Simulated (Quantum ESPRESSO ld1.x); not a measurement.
Np54+, 39 electrons, occupied as [Kr] 4d3. Calculated with ld1.x of Quantum ESPRESSO 7.5: Dirac Kohn-Sham, LDA (Slater exchange, Perdew-Zunger correlation), spin-unpolarised, spherical densities, point nucleus; open shells are shared between the two j in proportion to 2j + 1.

Unscreened Slater integrals over Kohn-Sham orbitals (hartree). Large and small components are both included.

integral,value
"F0(4d5/2,4d5/2)",2.9509
"F2(4d5/2,4d5/2)",1.4940
"F4(4d5/2,4d5/2)",1.0188
"F0(4d5/2,4d3/2)",2.9856
"F2(4d5/2,4d3/2)",1.5070
"G2(4d5/2,4d3/2)",1.4928
"G4(4d5/2,4d3/2)",1.0187
"F0(4d5/2,4p3/2)",2.9130
"F2(4d5/2,4p3/2)",1.4758
"G1(4d5/2,4p3/2)",1.8006
"G3(4d5/2,4p3/2)",1.1625
"F0(4d5/2,4p1/2)",3.0429
"G3(4d5/2,4p1/2)",1.2228
"F0(4d5/2,4s1/2)",3.0175
"G2(4d5/2,4s1/2)",1.4867
"F0(4d3/2,4d3/2)",3.0223
"F2(4d3/2,4d3/2)",1.5235
"F0(4d3/2,4p3/2)",2.9458
"F2(4d3/2,4p3/2)",1.4838
"G1(4d3/2,4p3/2)",1.7759
"G3(4d3/2,4p3/2)",1.1514
"F0(4d3/2,4p1/2)",3.0823
"G1(4d3/2,4p1/2)",1.9665
"F0(4d3/2,4s1/2)",3.0551
"G2(4d3/2,4s1/2)",1.4976
"F0(4p3/2,4p3/2)",2.8873
"F2(4p3/2,4p3/2)",1.4876
"F0(4p3/2,4p1/2)",3.0090
"G2(4p3/2,4p1/2)",1.4604
"F0(4p3/2,4s1/2)",2.9850
"G1(4p3/2,4s1/2)",1.9516
"F0(4p1/2,4p1/2)",3.1578
"F0(4p1/2,4s1/2)",3.1267
"G1(4p1/2,4s1/2)",2.0614
"F0(4s1/2,4s1/2)",3.0998

Run time: the run behind this took 1.6 s (wall time) on one thread (processor not recorded).
